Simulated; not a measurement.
Species: Th LIII. Configuration: [Kr] 4d2. Calculated with a radial shooting solver on a logarithmic mesh with Libxc functionals: Dirac Kohn-Sham, PBE, spin-unpolarised, spherical densities, finite nucleus; open shells fill j = l - 1/2 first; Fermi nuclear charge, rms radius 5.7848 fm.

Unscreened Slater integrals over Kohn-Sham orbitals (eV). Large and small components are both included. Empty in this configuration: 4d5/2.

\begin{tabular}{lr}
integral & value \\ \hline
F0(4d3/2,4d3/2) & 78.790 \\
F2(4d3/2,4d3/2) & 39.783 \\
F0(4d3/2,4p3/2) & 76.886 \\
F2(4d3/2,4p3/2) & 38.807 \\
G1(4d3/2,4p3/2) & 46.538 \\
G3(4d3/2,4p3/2) & 30.174 \\
F0(4d3/2,4p1/2) & 80.133 \\
G1(4d3/2,4p1/2) & 51.188 \\
F0(4d3/2,4s1/2) & 79.457 \\
G2(4d3/2,4s1/2) & 38.990 \\
F0(4d3/2,4d5/2) & 77.907 \\
F2(4d3/2,4d5/2) & 39.385 \\
G2(4d3/2,4d5/2) & 39.047 \\
G4(4d3/2,4d5/2) & 26.655 \\
F0(4p3/2,4p3/2) & 75.433 \\
F2(4p3/2,4p3/2) & 38.925 \\
F0(4p3/2,4p1/2) & 78.341 \\
G2(4p3/2,4p1/2) & 38.443 \\
F0(4p3/2,4s1/2) & 77.741 \\
G1(4p3/2,4s1/2) & 51.168 \\
F0(4p3/2,4d5/2) & 76.095 \\
F2(4p3/2,4d5/2) & 38.609 \\
G1(4p3/2,4d5/2) & 47.125 \\
G3(4p3/2,4d5/2) & 30.434 \\
F0(4p1/2,4p1/2) & 81.837 \\
F0(4p1/2,4s1/2) & 81.077 \\
G1(4p1/2,4s1/2) & 53.585 \\
F0(4p1/2,4d5/2) & 79.196 \\
G3(4p1/2,4d5/2) & 31.977 \\
F0(4s1/2,4s1/2) & 80.418 \\
F0(4s1/2,4d5/2) & 78.562 \\
G2(4s1/2,4d5/2) & 38.779 \\
F0(4d5/2,4d5/2) & 77.068 \\
F2(4d5/2,4d5/2) & 39.067 \\
F4(4d5/2,4d5/2) & 26.653 \\
\end{tabular}

Timing: the run behind this needed 0.09 s of wall time on one thread (processor not recorded).
